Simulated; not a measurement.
Cm47+, configuration [Kr] 4d10 4f3.

All-electron calculation, Dirac Kohn-Sham, exchange-only PBE, spin-unpolarised, spherical densities, finite nucleus; open shells fill j = l - 1/2 first; Fermi nuclear charge, rms radius 5.8153 fm. Program: a radial shooting solver on a logarithmic mesh with Libxc functionals.

Energy parts (eV):
total: -813764.61
kinetic: 1028600.49
electron-nucleus: -2016994.74
Hartree: 186230.53
exchange: -11600.89

Orbitals (lengths in bohr, moments of r in powers of bohr; r(max) is where P^2 peaks):
orbital	occ.	eigenvalue (eV)	r(max)
1s1/2	2	-130499.2	0.007511
2s1/2	2	-26502.63	0.04546
2p1/2	2	-25698.03	0.03201
2p3/2	4	-20957.70	0.04148
3s1/2	2	-8338.147	0.1283
3p1/2	2	-7969.114	0.1184
3p3/2	4	-6850.474	0.1368
3d3/2	4	-6270.086	0.1049
3d5/2	6	-6048.205	0.1097
4s1/2	2	-3545.454	0.2779
4p1/2	2	-3377.294	0.2725
4p3/2	4	-3035.548	0.3039
4d3/2	4	-2772.833	0.2879
4d5/2	6	-2706.397	0.2963
4f5/2	3	-2384.525	0.2407
4f7/2	0	-2364.329	0.2441
5s1/2	0	-1932.026	0.5156
5p1/2	0	-1852.700	0.5178
5p3/2	0	-1717.068	0.5632

The highest occupied level is 4f5/2 at -2384.5 eV. The electron density at the nucleus is 8.657e+06 e/bohr^3. For comparison, the ionisation energy in NIST's Atomic Spectra Database is 2410 eV (theoretical). In exact Kohn-Sham theory the highest level is minus the ionisation energy, but local and semilocal functionals leave it too shallow, through self-interaction and a potential that decays too fast; potentials with the right tail come closer. Summed over all electrons, <r^2> = 2.539 bohr^2, which gives a Langevin (diamagnetic) susceptibility term of -2.01 x 10^-6 cm^3/mol. The density falls to 0.001 e/bohr^3 at r = 0.89 bohr.

Beside tabulated values, note that spin-unpolarised runs miss the spin-polarisation part of the exchange energy of open shells.

Run time: the run behind this took 0.1 s of wall time on one thread (processor not recorded).
